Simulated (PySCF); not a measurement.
Isomers of C8H8O, one GFN2-xTB conformer each. Single-point energies are computed at PBE0/def2-SVPD (PySCF, gas phase, no added dispersion term), electronic only.

```tsv
SMILES	GFN2-xTB relative energy (kcal/mol)
CC(=O)c1ccccc1	0.0
C=CC1=C[C@@H]2C=C[C@H]1O2	46.7
C#CC(=C=C)CC(C)=O	77.9
Cc1cccc(C=O)c1	2.4
COc1ccc2c(c1)C2	48.5
C#CC(C#C)[C@@H]1CCO1	90.9
```

Conformers: `[CH3:1][C:2](=[O:3])[c:4]1[cH:5][cH:6][cH:7][cH:8][cH:9]1` with C1–C2–C4–C5 0°; `[CH2:1]=[CH:2][C:3]1=[CH:4][C@@H:5]2[CH:6]=[CH:7][C@H:8]1[O:9]2` with C1–C2–C3–C4 173°; `[CH:1]#[C:2][C:3](=[C:4]=[CH2:5])[CH2:6][C:7]([CH3:8])=[O:9]` with C2–C3–C6–C7 87°, C3–C6–C7–C8 -84°; `[CH3:1][c:2]1[cH:3][cH:4][cH:5][c:6]([CH:7]=[O:8])[cH:9]1` with C5–C6–C7–O8 0°; `[CH3:1][O:2][c:3]1[cH:4][cH:5][c:6]2[c:7]([cH:8]1)[CH2:9]2` with C1–O2–C3–C4 0°; `[CH:1]#[C:2][CH:3]([C:4]#[CH:5])[C@@H:6]1[CH2:7][CH2:8][O:9]1` with C2–C3–C6–C7 43°.

Question: What does PBE0/def2-SVPD give for the same structures?

Answer: 
```
                   SMILES  PBE0/def2-SVPD E (Eh)  PBE0/def2-SVPD (kcal/mol)  GFN2-xTB (kcal/mol)  point group
           CC(=O)c1ccccc1             -384.18449                        0.0                  0.0           Cs
           Cc1cccc(C=O)c1             -384.17937                        3.2                  2.4            –
          COc1ccc2c(c1)C2             -384.07230                       70.4                 48.5           Cs
C=CC1=C[C@@H]2C=C[C@H]1O2             -384.06718                       73.6                 46.7           C1
        C#CC(=C=C)CC(C)=O             -384.03225                       95.5                 77.9           C1
     C#CC(C#C)[C@@H]1CCO1             -383.97997                      128.3                 90.9           C1
```

Both levels put the same isomer lowest; measured from each level's own lowest isomer, the values differ by up to 37.4 kcal/mol (C#CC(C#C)[C@@H]1CCO1: 90.9 against 128.3). As drawn, the lowest has an aromatic ring and a C=O bond, which the highest lacks; the highest has a four-membered ring and a C≡C bond, which the lowest lacks.

Question: Which frontier levels, dipoles and rotational constants go with these structures?

Answer: 
```
                   SMILES  HOMO (eV, PBE0/def2-SVPD)  LUMO (eV)  dipole (D)      A, B, C (MHz)
           CC(=O)c1ccccc1                      -7.39      -1.73        3.22  3724, 1234, 932.5
           Cc1cccc(C=O)c1                      -7.46      -1.91        3.98  3634, 1137, 870.9
          COc1ccc2c(c1)C2                      -6.24      -0.35        1.17  4731, 1153, 938.0
C=CC1=C[C@@H]2C=C[C@H]1O2                      -6.23      -1.30        1.81   3686, 1420, 1297
        C#CC(=C=C)CC(C)=O                      -6.95      -1.14        2.40  1918, 1409, 908.3
     C#CC(C#C)[C@@H]1CCO1                      -7.37       0.44        1.63   2496, 1362, 1065
```

Timing: 6 timed runs behind this (TDDFT PBE0/def2-SVPD; inputs of 17 atoms) took 26 s to 3.8 min of wall time each (median 54 s), on one thread of various AMD EPYC, Arm Neoverse and Intel Xeon processors (where recorded). Some hosts were shared with other jobs.
